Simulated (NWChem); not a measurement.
```json
[
 {"": "A", "SMILES": "CC(F)F", "formula": "C2H4F2", "geometry optimised at": "PBE0/def2-SVP"},
 {"": "B", "SMILES": "O=C[SiH](F)F", "formula": "CH2F2OSi", "geometry optimised at": "PBE-D3(BJ)/def2-SVP"},
 {"": "C", "SMILES": "[CH3][Re](=[O])(=[O])=[O]", "formula": "CH3O3Re", "geometry optimised at": "PBE-D3(BJ)/def2-SVP"},
 {"": "D", "SMILES": "[Sr]([Cl])[Cl]", "formula": "SrCl2", "geometry optimised at": "PBE0/def2-SVP"}
]
```

Question: Rank by dipole moment, lowest first, as NWChem gives it at PBE/def2-SVP; def2 core potentials past Kr. Flexible species stand in one conformer each, which need not be the lowest.

Answer: B (0.33 D), A (1.86 D), C (3.14 D), D (4.14 D)
